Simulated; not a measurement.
```yaml
crystal:
  periodic: [false, false, false]
  atoms:
    - {symbol: C, position_ang: [-0.521221, 0.956548, -0.264002]}
    - {symbol: Ge, position_ang: [-0.122269, -0.797349, 0.477260]}
    - {symbol: S, position_ang: [1.852804, -0.332155, 1.391090]}
    - {symbol: Cl, position_ang: [0.069747, -2.313415, -1.215513]}
    - {symbol: H, position_ang: [-0.878477, 1.801418, 0.437470]}
    - {symbol: H, position_ang: [-1.412511, 0.667601, -0.903739]}
    - {symbol: H, position_ang: [0.006357, 0.956423, -1.492210]}
    - {symbol: H, position_ang: [-1.028481, -1.279124, 1.428594]}
    - {symbol: H, position_ang: [2.701104, 0.016681, 0.655253]}
basis:
  gaussian: {orbitals: aug-pcseg-2}
magnetization: {spin_polarized: true, initial_magnetization: 2}
hamiltonian: {xc: {name: r2SCAN0}, dispersion: d3bj}
```

```sh
$ dft run in.yaml --threads 2 --pin off --events-out ev --progress --plain --max-ram 22528MiB --backend cuda --devices 0, --max-vram 18GiB
```

Output, abridged:

```
Warning: the engine holds no damping parameters fitted to this dispersion correction and functional, so the run takes those fitted to r2scan0 beside the three-body term, which d3bj leaves out (hamiltonian.dispersion, under Limitations)
Functional definition: r2SCAN0
1666 factors; their error is unknown
mean field evaluation 1: about -80981.1307 eV, gradient 3.6e1 eV
mean field evaluation 2: about -80967.4598 eV, gradient 5.4e1 eV
mean field evaluation 4: about -80987.9498 eV, gradient 4.0e0 eV
mean field evaluation 8: about -80988.1223 eV, gradient 3.3e-1 eV
mean field evaluation 16: about -80988.5235 eV, gradient 7.4e-2 eV
mean field evaluation 32: about -80988.5236 eV, gradient 5.4e-5 eV
mean field -80988.52361007 eV, -2976.2733466770 hartree, gradient 2.3e-5 eV, S^2 2.012708; 4 other end points of the search recorded, 0 dependent functions left out
reference -80988.52364813 eV, -2976.2733480758 hartree; 39, 37 occupied and 281, 283 virtual orbitals, 1666 factors
Total energy: -80988.60465402 eV, -2976.2763249874 hartree
```

Run time 6.5 s (2 threads of an AMD EPYC 7R13 on a shared host and a share of an NVIDIA H100 80 GB); peak host memory 1 GiB.
